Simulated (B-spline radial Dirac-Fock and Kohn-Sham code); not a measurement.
## Core and valence levels of Ra²⁰⁺

System: the Ra²⁰⁺ ion, [Xe] 4f14; nuclear rms radius 5.7211 fm (A = 226).

Calculated with a B-spline atomic structure program, using Dirac-Fock energy differences between relaxed states, corrected for Breit and QED terms. Electron correlation is not included. Energies are counted from the vacuum level.

All terms are in eV, carry their sign (relaxation lowers the binding energy) and add up to the binding energy; ⟨r⟩ is the mean radius of the orbital in the initial state.

```csv
subshell,−ε (Koopmans),relaxation,Gaunt,retardation,QED,binding energy,⟨r⟩ (bohr)
1s,105097.4,-89.61,-455.29,43.66,-218.73,104377.5,0.015
2s,19839.7,-49.65,-54.08,4.12,-35.17,19704.9,0.060
2p1/2,19090.7,-55.05,-91.47,9.03,-2.03,18951.2,0.049
2p3/2,16010.8,-49.88,-59.30,13.72,-4.35,15911.0,0.059
3s,5328.1,-24.15,-10.59,0.80,-8.28,5285.9,0.157
3p1/2,4990.1,-25.56,-18.01,1.50,-0.71,4947.3,0.148
3p3/2,4280.1,-22.80,-11.28,2.76,-1.14,4247.6,0.165
3d3/2,3740.8,-26.16,-8.13,0.80,0.60,3707.9,0.143
3d5/2,3594.7,-25.22,-5.71,0.87,0.23,3564.9,0.148
4s,1671.1,-6.88,-2.51,0.20,-2.16,1659.7,0.342
4p1/2,1519.4,-6.98,-4.26,0.36,-0.14,1508.4,0.342
4p3/2,1335.2,-5.70,-2.47,0.67,-0.25,1327.4,0.375
4d3/2,1089.8,-5.95,-1.43,0.13,0.17,1082.7,0.374
4d5/2,1055.1,-5.57,-0.86,0.15,0.09,1048.9,0.385
4f5/2,735.1,-6.14,-0.05,-0.05,0.15,729.0,0.376
4f7/2,726.4,-5.93,0.20,-0.05,0.12,720.8,0.381
5s,665.2,-0.76,-0.68,0.06,-0.57,663.3,0.700
5p1/2,599.8,-0.77,-1.07,0.09,-0.03,598.0,0.722
5p3/2,551.6,-0.59,-0.63,0.18,-0.06,550.5,0.779
```

For the deepest level, K (1s), the Breit terms make up -0.394 % of the binding energy, QED -0.210 % and orbital relaxation -0.086 %.

Going to the tabulated ground configuration of the next ion removes an electron from O3 (5p3/2), computed at 550.5 eV. NIST lists 570 ± 30 eV as the ionisation energy of this species (theoretical), +19.47 eV from the computed value, within the stated uncertainty.
